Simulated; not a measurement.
`[SiH3][SiH2][SnH3]` + `CC=N` → `N=C[CH2][SnH3]` + `[SiH3][SiH3]`  (formal exchange of groups at the Sn–Si bond)

Calculated with an electronic-structure code (gas phase, PBE0-D4/def2-TZVP geometries, no zero-point term in ΔE). CBS: MP2 limit from def2 TZ/QZ plus the TZ coupled-cluster correction, frozen cores. def2 core potentials past Kr. For Sn outer-core shells are correlated without core-valence functions, which leaves a few kJ/mol of doubt a bond. Each species was taken in one conformer, which may not be the lowest.

`[SiH3][SiH2][SnH3]`:

```xyz
11

Si    0.030    1.457    1.415
Si    0.942    0.248   -0.364
Sn   -0.678   -1.586   -1.124
H     0.950    2.531    1.876
H    -0.242    0.539    2.553
H    -1.254    2.077    0.989
H     2.228   -0.378    0.053
H     1.220    1.159   -1.508
H    -2.158   -0.899   -1.629
H    -1.004   -2.661    0.163
H    -0.033   -2.486   -2.424
```

`CC=N`:

Cartesian coordinates in Å:
```
C 0.700 0.357 -0.233
C -0.727 -0.066 -0.127
N -1.239 -0.871 0.701
H 0.783 1.443 -0.123
H 1.320 -0.124 0.526
H 1.096 0.111 -1.223
H -1.407 0.380 -0.862
H -0.526 -1.230 1.340
```

`N=C[CH2][SnH3]`:

```xyz
11

N    -1.549    1.436    0.669
C    -0.342    1.054    0.746
C     0.027   -0.374    0.804
Sn    0.610   -1.067   -1.164
H    -1.606    2.451    0.614
H     0.502    1.759    0.747
H     0.882   -0.546    1.461
H    -0.821   -0.982    1.121
H     1.800   -0.016   -1.793
H    -0.758   -1.071   -2.179
H     1.256   -2.642   -1.026
```

`[SiH3][SiH3]`:

```xyz
8

Si    0.773   -0.106    0.871
Si   -0.773    0.106   -0.871
H     0.067   -0.251    2.172
H     1.629   -1.304    0.658
H     1.646    1.097    0.934
H    -1.631    1.302   -0.656
H    -1.643   -1.099   -0.937
H    -0.067    0.254   -2.172
```

```tsv
species	CCSD(T)/CBS(def2) energy (Eh)
`[SiH3][SiH2][SnH3]`	-796.96755
`CC=N`	-133.79309
`N=C[CH2][SnH3]`	-348.99944
`[SiH3][SiH3]`	-581.74359
```

(1) Work out ΔE.

Largest T1 diagnostic among the species: 0.014.

Results:

(1) ΔE = (-348.99944) + (-581.74359) − (-796.96755) − (-133.79309) = 0.01761 Eh = +46.2 kJ/mol.

Wall times of runs on species here (8 to 11 atoms): PBE0-D4/def2-TZVP relaxation (4 runs), 6 to 25 s each; PBE0-D4/def2-TZVP vibrational analysis (3 runs), 20 s to 1.8 min each. They ran on 2 to 4 threads of Arm Neoverse V1 (where recorded). Some hosts were shared, so the times are rough. The program was a development build.
